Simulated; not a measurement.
Gas-phase electronic energies from the program, PBE0-D4/def2-TZVP geometries. CBS: MP2 limit from def2 TZ/QZ plus the TZ coupled-cluster correction, frozen cores. DFT in def2-TZVPP. One conformer a species, not always the lowest.

Consider the redistribution: `[CH3][Al]([CH3])[CH2]F` + `F[SiH2][SiH](F)F` → `[CH3][Al]([F])[CH2]F` + `C[SiH2][SiH](F)F`.

```json
{"level": "PBE0-D4", "ΔE (kJ/mol)": "-81.8"}
{"level": "PBE0", "ΔE (kJ/mol)": "-81.0"}
{"level": "HF/def2-TZVPP", "ΔE (kJ/mol)": "-72.8"}
{"level": "HF/CBS(def2)", "ΔE (kJ/mol)": "-72.0"}
```

**Question.** What does CCSD(T)/CBS give? (Estimate.)

**Answer.** The program gave: -80.0 kJ/mol. The listed levels differ from it by -1.8, -1.0, 7.2, 8.0 kJ/mol.

Largest T1 diagnostic among the species: 0.012.

In def2-TZVPP, CCSD(T) changes the Hartree–Fock value by −8.2 kJ/mol (the triples alone add −0.9 kJ/mol) and MP2 changes it by −9.7 kJ/mol.

CCSD(T)/CBS has its own doubt, a few kJ/mol and more with outer-core shells, so smaller differences from it don't rank the levels.

Wall-clock times of runs on species here (8 to 13 atoms): PBE0-D4/def2-TZVPP single point (4 runs), 1.4 to 2.6 s each; CCSD(T)/def2-TZVPP single point (4 runs), 55 s to 3 min each. They ran on 4 threads of various AMD EPYC and Arm Neoverse processors. The hosts were shared, so the times are rough. The program was a development build.
